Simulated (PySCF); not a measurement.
Write Cartesian coordinates for Au(NCMe)(OH), `CC#[N]->[Au][OH]` as optimised with PBE0-D3(BJ)/def2-SVP. (Singlet state.)

```
atom  x, y, z in Å
Au1    0.0315    0.0174   -2.2509
N2    -0.0005    0.0736   -0.2905
C3    -0.0205    0.0924    0.8631
C4    -0.0550    0.1142    2.3093
H5    -0.6220    0.9904    2.6558
H6     0.9665    0.1678    2.7132
H7    -0.5415   -0.7973    2.6864
O8     0.0199    0.0566   -4.1905
H9     0.3543   -0.7845   -4.5215
```

Orientation and origin are arbitrary. Atoms count from 1 in this order. The 5 heavy atoms lie on one line within 0.05 Å.

Bonds between heavy atoms (Å): Au1–N2 1.961, Au1–O8 1.940, N2–C3 1.154, C3–C4 1.447.

Level of theory: PBE0-D3(BJ)/def2-SVP geometry optimisation, gas phase, def2 core potentials past Kr in PySCF.

Point group: near Cs, missed by 0.27 Å at most; the miss may be what the optimiser left on a soft mode. No PBE0-D3(BJ)/def2-SVP frequencies stand behind this structure, so it isn't proved a minimum.

The PBE0-D3(BJ)/def2-SVP geometry optimisation behind this (9 atoms in its input) needed 24 s (wall time) on one thread of Intel Xeon 6975P-C, with a peak memory of 0.43 GiB. The host was shared with other jobs.
